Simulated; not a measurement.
Here is a job for the program.
Input:
```yaml
crystal:
  periodic: [false, false, false]
  atoms:
    - {symbol: B, position_ang: [-0.00000000, -0.00000000, -0.57858715]}
    - {symbol: N, position_ang: [0.00000000, 0.00000000, 0.65947657]}
    - {symbol: H, position_ang: [-0.00000000, -0.00000000, -1.72340024]}
basis:
  gaussian:
    orbitals: 6-311++G__.json
hamiltonian:
  xc: b3lyp
magnetization: {spin_polarized: true, initial_magnetization: 1}
```
The basis file holds 6-311++G** in the JSON format of the Basis Set Exchange.

### Question
What does this run give for the total energy, <S^2>, number of basis functions?

### Answer

* **total energy**: -80.1138 Eh
* **<S^2>**: 0.752
* **number of basis functions**: 51
